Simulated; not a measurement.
`N=C1OB1Br` + SiH₄ → `N=C1OB1[SiH3]` + HBr at 298.15 K and 1 bar (formal exchange of groups at a B–Br bond).

Program: an electronic-structure code. Geometries: PBE0-D4/def2-TZVP. ΔE: electronic, gas phase. CBS: MP2 limit from def2 TZ/QZ plus the TZ coupled-cluster correction, frozen cores. This one scheme is used for every species. For Br outer-core shells are correlated without core-valence functions, which leaves a few kJ/mol of doubt a bond. Scalar relativity is left out up to krypton. Each species was taken in one conformer, which may not be the lowest.

| species | CCSD(T)/CBS energy (Eh) | H − E (kJ/mol) | S (J/(mol·K)) |
| --- | --- | --- | --- |
| `N=C1OB1Br` | -2766.64490 | 89.7 | 310.9 |
| SiH₄ | -291.46306 | 92.1 | 204.8 |
| `N=C1OB1[SiH3]` | -484.15916 | 156.6 | 333.1 |
| HBr | -2573.91920 | 24.6 | 198.6 |

H − E and S are ideal-gas, rigid-rotor, harmonic terms from PBE0-D4/def2-TZVP, for one conformer and one mirror image of each species. 1 Eh = 2625.50 kJ/mol, R = 8.31446 J/(mol·K).

Task: By hand: ΔE, ΔH, ΔS and ΔG.

Result: ΔE = (-484.15916) + (-2573.91920) − (-2766.64490) − (-291.46306) = 0.02960 Eh = 77.7 kJ/mol. Δ(H − E) = 156.6 + 24.6 − 89.7 − 92.1 = -0.6, so ΔH = 77.1 kJ/mol. ΔS = 333.1 + 198.6 − 310.9 − 204.8 = 16.0 J/(mol·K). ΔG = 77.1 − 298.15 × (16.0)/1000 = 72.3 kJ/mol.

Task: By hand: the equilibrium constant, and the temperature at which ΔG would vanish if ΔH and ΔS stayed fixed.

Result: log₁₀ K = −ΔG/(RT ln 10) = -12.7. ΔG = 0 at ΔH/ΔS = 4819 K, far beyond where these terms or the molecules hold.

ΔH outweighs TΔS. A doubt of 5 kJ/mol in ΔE shifts log₁₀ K by 0.9 here. Other conformers and mirror images would add mixing entropy, several J/(mol·K) or more a flexible species. Modes under 60 cm⁻¹, often nearly free rotors, make the harmonic entropy too high. These are equilibria of isolated gas molecules and say nothing of rates. Largest T1 diagnostic: 0.017 (customary marks: 0.02 for closed shells, 0.045 for open ones).

Wall-clock times of runs on species here (2 to 9 atoms): PBE0-D4/def2-TZVP relaxation (4 runs), 2 to 50 s each; PBE0-D4/def2-TZVP vibrational analysis (4 runs), 3.5 s to 2.1 min each. They ran on 2 threads of various AMD EPYC, Arm Neoverse and Intel Xeon processors (where recorded). Some hosts were shared, so the times are rough. The program was a development build.
